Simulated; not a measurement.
`C=CC(C)=O` + `[OH][SnH3]` → `CC(=O)[O][SnH3]` + `C=C` at 500 K and 1 bar (substitution at a C–C bond).

Computed with an electronic-structure code on PBE0-D4/def2-TZVP structures; ΔE is electronic, products minus reactants. CBS: MP2 limit from def2 TZ/QZ plus the TZ coupled-cluster correction, frozen cores. This one scheme is used for every species. Elements past krypton have def2 core potentials. For Sn outer-core shells are correlated without core-valence functions, which leaves a few kJ/mol of doubt a bond. Each species was taken in one conformer, which may not be the lowest. Close contacts that the SMILES don't draw, and that count in the energies: Sn···O 2.65 Å in `CC(=O)[O][SnH3]`.

```
          species  CCSD(T)/CBS energy (Eh)  H − E (kJ/mol)  S (J/(mol·K))
      `C=CC(C)=O`               -230.96712           275.4          369.8
     `[OH][SnH3]`               -291.59405           117.0          327.9
`CC(=O)[O][SnH3]`               -444.10417           237.8          431.7
            `C=C`                -78.48111           155.1          245.3
```

H − E and S are ideal-gas, rigid-rotor, harmonic terms from PBE0-D4/def2-TZVP, for one conformer and one mirror image of each species. 1 Eh = 2625.50 kJ/mol, R = 8.31446 J/(mol·K).

Question: By hand: ΔE, ΔH, ΔS and ΔG.

Answer: ΔE = (-444.10417) + (-78.48111) − (-230.96712) − (-291.59405) = -0.02411 Eh = -63.3 kJ/mol. Δ(H − E) = 237.8 + 155.1 − 275.4 − 117.0 = 0.5, so ΔH = -62.8 kJ/mol. ΔS = 431.7 + 245.3 − 369.8 − 327.9 = -20.7 J/(mol·K). ΔG = -62.8 − 500 × (-20.7)/1000 = -52.4 kJ/mol.

Question: By hand: the equilibrium constant, and the temperature at which ΔG would vanish if ΔH and ΔS stayed fixed.

Answer: log₁₀ K = −ΔG/(RT ln 10) = 5.5. ΔG = 0 at ΔH/ΔS = 3034 K, far beyond where these terms or the molecules hold.

ΔH outweighs TΔS. A doubt of 5 kJ/mol in ΔE shifts log₁₀ K by 0.5 here. Other conformers and mirror images would add mixing entropy, several J/(mol·K) or more a flexible species. These are equilibria of isolated gas molecules and say nothing of rates. Largest T1 diagnostic: 0.016 (customary marks: 0.02 for closed shells, 0.045 for open ones).

Wall times of runs on species here (6 to 11 atoms): PBE0-D4/def2-TZVP relaxation (4 runs), 2.9 to 70 s each; PBE0-D4/def2-TZVP vibrational analysis (4 runs), 12 s to 2.5 min each. They ran on 2 to 4 threads of various AMD EPYC and Arm Neoverse processors. The hosts were shared, and the program was a development build.
